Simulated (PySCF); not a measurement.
Isomers of C5H9NO, mass 99.068 u with the commonest isotopes. Method: PBE0/pcSseg-1 in PySCF (dipole) on a GFN2-xTB geometry, gas phase. One conformer each, none proved a minimum here; rigid rotors.

Question: Order these by radius of gyration √(Σ m r²/M), largest first.
A. `[CH2:1]=[CH:2][C:3](=[O:4])[CH2:5][CH2:6][NH2:7]` with C1–C2–C3–O4 2°, C2–C3–C5–C6 -179°, C3–C5–C6–N7 180°, C5–C6–N7–H -60° and 60°
B. `[CH3:1][N:2]1[CH2:3][CH2:4][CH2:5][C:6]1=[O:7]` with C1–N2–C3–C4 168°, N2–C3–C4–C5 25°, C3–C4–C5–C6 -24°, C4–C5–C6–O7 -166°
C. `[CH3:1][N:2]([CH3:3])/[CH:4]=[CH:5]/[CH:6]=[O:7]` with C4–C5–C6–O7 0°
D. `[O:1]=[C:2]1[CH2:3][CH2:4][CH2:5][CH2:6][NH:7]1` with O1–C2–C3–C4 161°, C2–C3–C4–C5 49°, C3–C4–C5–C6 -64°, C4–C5–C6–N7 51° (delta-valerolactam)
E. `[CH3:1][C:2](=[O:3])[CH:4]1[CH2:5][NH:6][CH2:7]1` with C1–C2–C4–C5 -179°, C2–C4–C5–N6 -126°, C4–C5–N6–C7 12°, C5–N6–C7–C4 -12°, C2–C4–C7–N6 129°
F. `[CH2:1]=[CH:2][C:3](=[O:4])[N:5]([CH3:6])[CH3:7]` with C1–C2–C3–O4 28°, C2–C3–N5–C6 4°
G. `CC(C)(C)N=C=O` (tert-butyl isocyanate)

Answer: A (2.187 Å), C (2.132 Å), G (1.934 Å), F (1.877 Å), E (1.829 Å), D (1.736 Å), B (1.717 Å).

Question: Order these by rotational constant C, smallest first.
A. `[CH2:1]=[CH:2][C:3](=[O:4])[N:5]([CH3:6])[CH3:7]` with C1–C2–C3–O4 28°, C2–C3–N5–C6 4°
B. `[CH2:1]=[CH:2][C@H:3]([CH3:4])[C:5]([NH2:6])=[O:7]` with C1–C2–C3–C4 -130°, C2–C3–C5–N6 -70°, C3–C5–N6–H 175° and 8°
C. `[CH3:1][N:2]([CH3:3])/[CH:4]=[CH:5]/[CH:6]=[O:7]` with C4–C5–C6–O7 0°
D. tert-butyl isocyanate, `C(=O)=NC(C)(C)C`
E. `[CH2:1]=[CH:2][C:3](=[O:4])[CH2:5][CH2:6][NH2:7]` with C1–C2–C3–O4 2°, C2–C3–C5–C6 -179°, C3–C5–C6–N7 180°, C5–C6–N7–H -60° and 60°
F. `[O:1]=[C:2]1[CH2:3][CH2:4][CH2:5][CH2:6][NH:7]1` with O1–C2–C3–C4 161°, C2–C3–C4–C5 49°, C3–C4–C5–C6 -64°, C4–C5–C6–N7 51°
G. `[CH3:1][C:2](=[O:3])[CH:4]1[CH2:5][NH:6][CH2:7]1` with C1–C2–C4–C5 -179°, C2–C4–C5–N6 -126°, C4–C5–N6–C7 12°, C5–N6–C7–C4 -12°, C2–C4–C7–N6 129°
H. `[H]/[N:7]=[CH:6]/[CH:5]=[CH:4]/[CH2:3][O:2][CH3:1]` with C1–O2–C3–C4 -78°, O2–C3–C4–C5 -14°, C4–C5–C6–N7 -179°

Answer: E (1077 MHz), H (1099 MHz), C (1130 MHz), A (1471 MHz), B (1564 MHz), D (1603 MHz), G (1639 MHz), F (1755 MHz).

Question: Order these by dipole moment, largest first.
A. `[CH2:1]=[CH:2][C:3](=[O:4])[N:5]([CH3:6])[CH3:7]` with C1–C2–C3–O4 28°, C2–C3–N5–C6 4°
B. `[CH3:1][N:2]1[CH2:3][CH2:4][CH2:5][C:6]1=[O:7]` with C1–N2–C3–C4 168°, N2–C3–C4–C5 25°, C3–C4–C5–C6 -24°, C4–C5–C6–O7 -166°
C. `[O:1]=[C:2]1[CH2:3][CH2:4][CH2:5][CH2:6][NH:7]1` with O1–C2–C3–C4 161°, C2–C3–C4–C5 49°, C3–C4–C5–C6 -64°, C4–C5–C6–N7 51° (delta-valerolactam)
D. `[CH3:1][N:2]([CH3:3])/[CH:4]=[CH:5]/[CH:6]=[O:7]` with C4–C5–C6–O7 0°
E. `[CH3:1][C:2](=[O:3])[CH:4]1[CH2:5][NH:6][CH2:7]1` with C1–C2–C4–C5 -179°, C2–C4–C5–N6 -126°, C4–C5–N6–C7 12°, C5–N6–C7–C4 -12°, C2–C4–C7–N6 129°
F. tert-butyl isocyanate, `CC(C)(C)N=C=O`
G. `[CH2:1]=[CH:2][C@H:3]([CH3:4])[C:5]([NH2:6])=[O:7]` with C1–C2–C3–C4 -130°, C2–C3–C5–N6 -70°, C3–C5–N6–H 175° and 8°
H. `[H]/[N:7]=[CH:6]/[CH:5]=[CH:4]/[CH2:3][O:2][CH3:1]` with C1–O2–C3–C4 -78°, O2–C3–C4–C5 -14°, C4–C5–C6–N7 -179°

Answer: D (5.93 D), C (4.27 D), B (4.03 D), A (3.79 D), G (3.45 D), F (3.30 D), H (2.94 D), E (2.08 D).

| SMILES | point group | Ia (u·Å²) | Ib (u·Å²) | Ic (u·Å²) | κ | μa (D) | μb (D) | μc (D) |
| --- | --- | --- | --- | --- | --- | --- | --- | --- |
| C=CC(=O)N(C)C | C1 | 107.26 | 247.38 | 343.58 | -0.65 | 1.42 | 3.51 | 0.16 |
| CC(C)(C)N=C=O | Cs | 110.68 | 314.98 | 315.25 | -1.00 | 3.22 | 0.01 | 0.68 |
| CC(=O)C1CNC1 | C1 | 95.35 | 259.33 | 308.42 | -0.83 | 0.32 | 2.03 | 0.33 |
| C=CC(=O)CCN | near Cs | 59.78 | 418.39 | 469.16 | -0.96 | 1.18 | 3.60 | 0.04 |
| [H]/N=C/C=C/COC | C1 | 83.59 | 405.73 | 459.77 | -0.94 | 0.38 | 1.90 | 2.21 |
| O=C1CCCCN1 | C1 | 108.74 | 200.09 | 287.95 | -0.47 | 4.21 | 0.72 | 0.12 |
| CN1CCCC1=O | C1 | 132.80 | 166.82 | 284.47 | 0.23 | 2.26 | 3.33 | 0.21 |
| C=C[C@H](C)C(N)=O | C1 | 142.07 | 221.73 | 323.15 | -0.28 | 2.41 | 2.10 | 1.29 |
| CN(C)/C=C/C=O | – | 78.62 | 375.16 | 447.10 | -0.92 | 5.77 | 1.36 | 0.15 |

Cost: 8 timed runs behind this (PBE0/pcSseg-1 NMR shielding; inputs of 16 atoms) took 15 to 34 s of wall time each (median 21 s), on one thread of Arm Neoverse V2 (where recorded). Some hosts were shared with other jobs.
